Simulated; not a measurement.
Saddle point of CH$_{5}$Cl$_{2}$Ga, closed shell (CH₃Cl₂Ga ([CH3][Ga]([Cl])[Cl]) + H₂ → CH₄ClGa ([CH3][GaH][Cl]) + HCl; bonds formed: Ga1–H6, Cl2–H5; bonds broken: Ga1–Cl2, H5–H6), PBE0-D4/def2-TZVP structure:

```xyz
9
angstrom
Ga 0.0508 0.4127 0.4960
Cl -1.1516 -1.4926 1.5990
C 0.0627 0.1173 -1.4256
Cl -0.5891 2.1961 1.4943
H 0.2753 -1.0483 1.7263
H 1.1718 -0.3824 1.4811
H 0.7674 0.7996 -1.9028
H -0.9350 0.3087 -1.8224
H 0.3478 -0.9111 -1.6458
```

Energies are electronic, without zero-point energy. Barriers and step energies count from the start structure reached by relaxing down the imaginary mode; all methods use the PBE0-D4 structures, on which another method's saddle can fall below an end. Computed with an electronic-structure code (basis: def2-TZVPP, with def2-QZVPP for the basis limit); correlated methods freeze the cores. Filled d shells of the heavier atoms are correlated. The def2 sets are not built for correlating such inner shells, so the correlated values are less sure here. B3LYP uses VWN-RPA correlation. Extrapolation: Hartree–Fock as exp(−7.88 √X), correlation as X^−2.97.

```json
{"method": "SPW92", "barrier (eV)": "?", "step energy (eV)": "0.587"}
{"method": "PBE-D4", "barrier (eV)": "1.156", "step energy (eV)": "0.791"}
{"method": "BLYP-D4", "barrier (eV)": "1.320", "step energy (eV)": "0.842"}
{"method": "r2SCAN-D4", "barrier (eV)": "1.257", "step energy (eV)": "0.866"}
{"method": "B97M-V", "barrier (eV)": "1.306", "step energy (eV)": "0.795"}
{"method": "PBE0-D4", "barrier (eV)": "1.279", "step energy (eV)": "0.825"}
{"method": "B3LYP-D4", "barrier (eV)": "1.398", "step energy (eV)": "0.859"}
{"method": "r2SCAN0-D4", "barrier (eV)": "1.351", "step energy (eV)": "0.880"}
{"method": "BHLYP-D4", "barrier (eV)": "1.551", "step energy (eV)": "0.897"}
{"method": "CAM-B3LYP-D4", "barrier (eV)": "?", "step energy (eV)": "0.825"}
{"method": "wB97X-V", "barrier (eV)": "?", "step energy (eV)": "0.857"}
{"method": "wB97M-V", "barrier (eV)": "1.450", "step energy (eV)": "0.832"}
{"method": "B2PLYP", "barrier (eV)": "1.460", "step energy (eV)": "0.897"}
{"method": "PBE-QIDH", "barrier (eV)": "1.410", "step energy (eV)": "0.878"}
{"method": "RPA on PBE", "barrier (eV)": "1.448", "step energy (eV)": "0.833"}
{"method": "HF", "barrier (eV)": "1.942", "step energy (eV)": "1.049"}
{"method": "MP2", "barrier (eV)": "1.485", "step energy (eV)": "0.914"}
{"method": "CCSD", "barrier (eV)": "1.541", "step energy (eV)": "0.870"}
{"method": "CCSD(T)", "barrier (eV)": "1.473", "step energy (eV)": "0.866"}
```

**Question.** Fill in the withheld barriers. (An estimate is asked for; the value comes from the calculation.)

**Answer.** The calculation gives: wB97X-V 1.470; CAM-B3LYP-D4 1.423; SPW92 0.841 eV. Each is the energy of the saddle less that of the start structure, by the same method.

For comparison, the barrier by CCSD(T) at an estimated basis limit (MP2 extrapolated from triple and quadruple zeta, plus CCSD(T) − MP2 in triple zeta) is 1.472 eV.

T1 diagnostic: at most 0.012.

Labels in which every atom is bracketed show which atoms are joined, not bond orders.

For scale, one of the runs: CCSD(T)/def2-TZVPP, 233 basis functions, launched by `dft run in.yaml --threads 8 --pin off --events-out ev --progress --plain --max-ram 19148MiB`. Time: 81 s of wall clock on 8 CPU threads of an Arm Neoverse V1; the host was shared. Peak host memory: 3.9 GiB.
